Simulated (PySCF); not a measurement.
**Two-component Hartree-Fock for Lr⁵⁹⁺ (lawrencium, charge +59)**

Start: [Kr] 4d8; 4d3/2 filled at m_j = -3/2, -1/2, +1/2, +3/2; 4d5/2 filled at m_j = -1/2, +1/2, +3/2, +5/2. Calculated with PySCF 2.14 in an even-tempered Gaussian basis (16 s from 10 bohr⁻², ratio 2.8; 14 p from 13 bohr⁻², ratio 2.8; 9 d from 13 bohr⁻², ratio 2.8; 3 f from 55 bohr⁻², ratio 3): generalised Hartree-Fock with the X2C-1e Hamiltonian and a Gaussian nucleus; one run each with spin-orbit coupling (SO) switched off, then screened by Boettger's factors.

```
spinor shell  electrons  ε, spin-free (eV)  ε, screened SO (eV)  weight of nominal j (screened SO)  rms radius, screened SO (bohr)
       1s1/2          2          -157335.5            -157165.4                              1.000                          0.0127
       2s1/2          2           -33605.0             -33549.2                              1.000                          0.0517
       2p1/2          2           -27411.1             -32572.8                              1.000                          0.0428
       2p3/2          4           -27411.1             -25753.0                              1.000                          0.0538
       3s1/2          2           -11222.9             -11203.6                              1.000                           0.132
       3p1/2          2            -9511.8             -10762.1                              1.000                           0.124
       3p3/2          4            -9511.8              -9090.7                              1.000                           0.145
       3d3/2          4            -8256.4              -8441.2                              1.000                           0.125
       3d5/2          6            -8256.4              -8121.4                              1.000                           0.130
       4s1/2          2            -5061.4              -5054.3                              1.000                           0.272
       4p1/2          2            -4440.2              -4859.3                              1.000                           0.268
       4p3/2          4            -4440.2              -4296.0                              1.000                           0.306
       4d3/2          4            -3955.3              -4014.8                              0.999                           0.287
       4d5/2          4            -3955.3              -3909.9                              0.999                           0.297
```

```csv
quantity,spin-free,screened SO
E (hartree),-34781.83613,-34977.05330
M_J,4,4
⟨J²⟩,20.000,20.000
⟨L²⟩,12.000,13.751
⟨S²⟩,2.000,2.071
```

Each row is a mean over spinors that exchange with the open shell spreads, by up to 30.190 eV (4p3/2).

Breit and QED terms are absent; they matter most for the inner s and p1/2 levels.

Densities and radii are taken from the X2C orbitals without a picture-change correction, which distorts them close to the nucleus.

Without spin-orbit coupling the j labels of p, d and f shells carry no meaning; the spin-free column gives the mean over the occupied spinors of each nl shell.

Run times: of two timed runs behind this, the shorter needed 8.8 s of wall time and the longer 17 s, on one thread of Intel Xeon Platinum 8375C. The hosts were shared with other jobs. Work shared with other runs, such as the integrals, isn't counted.
